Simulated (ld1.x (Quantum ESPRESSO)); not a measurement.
# polonium (Po), TM semilocal: configuration errors across variants

- Element: Po
- Generator: ld1.x (Quantum ESPRESSO) 7.5
- Type: norm-conserving Troullier–Martins (semilocal form)
- Functional: LDA (PZ)
- Relativity: scalar-relativistic
- Frozen core: [Xe] 4f14 5d10
- Valence charge: 6
- Reference configuration: 6s2 6p4
- Partial waves: 6s (bound): rc 1.95 bohr; 6d channel at 0.4 Ry: rc 1.70 bohr; 6p (bound): rc 2.20 bohr
- Local potential: the p channel
- Core correction: none

All-electron excitation energies from the reference (eV): (1) 6s2 6p3 9.433; (2) 6s2 6p2 26.717; (3) 6s2 6p1 52.592; (4) 6s1 6p4 21.676; (5) 6s0 6p6 23.473; (6) 6s2 6p0 87.607; (7) 6s2 6p3.5 3.790; (8) 6s2 6p4 spin -0.442; (9) 6s2 6p3 spin 8.223.

Spin tests fill each open shell by Hund’s rule, majority spin first.

In the semilocal form every listed channel keeps its own potential, so the choice of the local channel does not act on these tests. It acts once the file is put into the separable form.

A semilocal file is local in each channel, so a ghost entry of none says nothing of the separable form that plane-wave codes build from it.

1 further variants failed, have other tests or another functional or relativity, and are left out.

A true bound ghost makes a file unfit for plane-wave use even where its test errors are small: the radial tests pick states by their node count and pass the ghost by.

Errors AE − PS in meV (a dash: test not solved or not reliable):

```tsv
change	(1)	(2)	(3)	(4)	(5)	(6)	(7)	(8)	(9)	bound ghosts
base	+0.7	+17	+72	+7.4	+55	+223	-0.6	+87	+280	none
form changed from semilocal to separable (Kleinman–Bylander), still TM; local potential the s channel	+0.8	+17	+72	+7.7	+55	+223	-0.5	+86	+280	d
wave 6d channel at 0.4 Ry: rc 1.70 bohr becomes 6d channel at -0.11 Ry: rc 1.70 bohr	+0.7	+17	+72	+7.4	+55	+223	-0.6	+87	+280	none
wave 6s (bound): rc 1.95 bohr becomes 6s (bound): rc 1.74 bohr	+0.7	+17	+73	+6.6	+52	+227	-0.6	+87	+280	none
all radii scaled by about 1.34 (s 2.62, p 2.94, d 2.28 bohr)	+4.1	+31	+100	-5.0	-8.7	+252	+0.2	+85	+279	none
wave 6d channel at 0.4 Ry: rc 1.70 bohr becomes 6d channel at 0.4 Ry: rc 2.26 bohr	+0.7	+17	+72	+7.4	+55	+223	-0.6	+87	+280	none
core correction a·sin(br)/r model core inside 1.52 bohr	-9.3	-49	-158	-48	-96	-404	-2.5	+0.9	-11	none
local potential the d channel	+0.7	+17	+72	+7.4	+55	+223	-0.6	+87	+280	none
```

Problem. Give the same row for: wave 6p (bound): rc 2.20 bohr becomes 6p (bound): rc 2.96 bohr.

Solution. +2.1, +15, +38, +28, +95, +78, -0.1, +82, +266; bound ghosts: none.

Time and hardware: 9 timed runs behind this took 1.9 to 2 s of wall time each (median 1.9 s), on one thread (processor not recorded).
